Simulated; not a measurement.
Ideal-gas functions of C₂H₄OSn (`C1=[CH][SnH2][O]1`) at 500 K and 1 bar, from a frequency run at PBE0-D4/def2-TZVP.

Molar mass 162.76 g/mol, point group Cs (symmetry number 1), electronic degeneracy 1, moments of inertia 45.575, 138.023, 175.638 u Å². Harmonic wavenumbers (cm⁻¹, unscaled): 284, 420, 423, 481, 503, 565, 678, 712, 835, 967, 1012, 1179, 1282, 1563, 1945, 1947, 3133, 3282.

Use S(trans) = R[1.5 ln M + 2.5 ln T − 1.1517]; rotational temperatures θ = 24.2544 K / I; S(rot) = R[ln(√π/σ · √(T³/θAθBθC)) + 1.5]; for each mode x = 1.438777 ν̃/T, S = R[x/(eˣ − 1) − ln(1 − e⁻ˣ)] and H = RT x/(eˣ − 1); 1 cm⁻¹ = 0.0119627 kJ/mol; R = 8.31446 J/(mol·K).

Question: By hand: the entropy, in J/(mol·K).

Answer: Translation 183.1. Rotation: θ = 0.5322, 0.1757, 0.1381 K, giving 112.8. Vibration, mode by mode: 10.22, 7.23, 7.18, 6.25, 5.93, 5.13, 3.96, 3.67, 2.78, 2.06, 1.86, 1.27, 1.00, 0.51, 0.20, 0.20, 0.01, 0.01, in all 59.5. Electronic 0.0. Sum 355.4 J/(mol·K).

Question: By hand: H − E and G − E in kJ/mol, counted from the electronic energy.

Answer: Zero-point energy ½ × 21211 × 0.0119627 = 126.9; thermal vibration 18.7; translation, rotation and pV give 4 RT = 16.6. H − E = 162.2 kJ/mol, and G − E = 162.2 − 500 × 355.4/1000 = -15.5 kJ/mol.

Vibration gives 17 % of the entropy.

Wall times of runs on this molecule (8 atoms): PBE0-D4/def2-TZVP relaxation, 33 s; PBE0-D4/def2-TZVP vibrational analysis, 1.9 min. They ran on 2 threads of Arm Neoverse V2. The hosts were shared with other jobs. The program was a development build.
